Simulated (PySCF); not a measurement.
**How methods differ on the ionisation energy of Md⁸⁰⁺**

Md⁸⁰⁺ [Ar] 3d3 [3d3/2^3, M_J = 3/2] → Md⁸¹⁺ [Ar] 3d2 [3d3/2^2, M_J = 2], as a difference of total energies. Computed with PySCF 2.14 in an even-tempered Gaussian basis (14 s from 33 bohr⁻², ratio 2.8; 13 p from 43 bohr⁻², ratio 2.8; 8 d from 43 bohr⁻², ratio 2.8; 3 f from 140 bohr⁻², ratio 3), with the two-component X2C-1e Hamiltonian. Correlated levels: [Ne] frozen; the 68 highest virtual spinors dropped. "Screened" scales the spin-orbit matrix elements by Boettger's factors to mimic the two-electron term; Breit and QED terms are absent.

| method | ionisation energy (eV) |
| --- | --- |
| GHF (spin-free) | 10971.4 |
| GMP2 (spin-free) | 10971.3 |
| GHF (screened spin-orbit) | 11141.6 |
| GMP2 (screened spin-orbit) | 11142.5 |

Breit and QED terms and the two-electron picture change are absent.

The spin-free rows relax to the high-spin LS determinant and lack the spin-orbit shift.

The labels give the starting determinants; with spin-orbit coupling the two ends relaxed to ⟨J²⟩ = 3.75, ⟨L²⟩ = 7.57, ⟨S²⟩ = 2.23 and ⟨J²⟩ = 6.00, ⟨L²⟩ = 10.18, ⟨S²⟩ = 1.71.

For comparison: 11130 ± 150 eV (theoretical estimate listed by NIST; NIST Atomic Spectra Database, ionization energies).
